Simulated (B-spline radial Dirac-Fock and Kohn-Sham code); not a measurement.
**X-ray scattering factor of Pa⁶²⁺**

System: protactinium as Pa⁶²⁺ in the configuration [Ar] 3d10 4s1.

Model: relativistic Hartree-Fock (Dirac-Fock) wave functions, averaged over the configuration. Program: a radial finite-basis atomic code. f₀ is the Fourier transform of the spherical electron density, S the Waller-Hartree incoherent function, and s = sin θ/λ. The electron scattering factor follows from the Mott-Bethe formula f_e = 0.023934 Å⁻¹·(Z − f₀)/s².

| s (Å⁻¹) | f₀ | S | f_e (Å) |
| --- | --- | --- | --- |
| 0 | 29.000 | 0.000 | – |
| 0.08 | 28.974 | 0.026 | 231.956 |
| 0.1 | 28.960 | 0.041 | 148.486 |
| 0.12 | 28.943 | 0.058 | 103.144 |
| 0.15 | 28.910 | 0.091 | 66.047 |
| 0.18 | 28.871 | 0.131 | 45.895 |
| 0.22 | 28.808 | 0.194 | 30.754 |
| 0.27 | 28.712 | 0.291 | 20.450 |
| 0.33 | 28.571 | 0.430 | 13.721 |
| 0.4 | 28.373 | 0.624 | 9.368 |
| 0.49 | 28.068 | 0.917 | 6.273 |
| 0.59 | 27.665 | 1.294 | 4.355 |
| 0.73 | 26.998 | 1.896 | 2.875 |
| 0.89 | 26.106 | 2.662 | 1.961 |
| 1.08 | 24.904 | 3.641 | 1.356 |
| 1.32 | 23.226 | 4.933 | 0.931 |
| 1.62 | 21.001 | 6.577 | 0.638 |
| 1.97 | 18.397 | 8.475 | 0.448 |
| 2.41 | 15.344 | 10.732 | 0.312 |
| 2.95 | 12.168 | 13.176 | 0.217 |
| 3.6 | 9.306 | 15.624 | 0.151 |
| 4.4 | 7.072 | 18.061 | 0.104 |
| 5.37 | 5.633 | 20.362 | 0.071 |

f₀ starts at the number of electrons, 29, and has fallen to half at s ≈ 2.55 Å⁻¹. The sum of ⟨r²⟩ over the electrons is 0.5413 bohr². For an ion f_e diverges as s goes to zero, because of the net charge.

Values without a named source are computed, but for edge energies of neutral atoms, which are taken from tables.
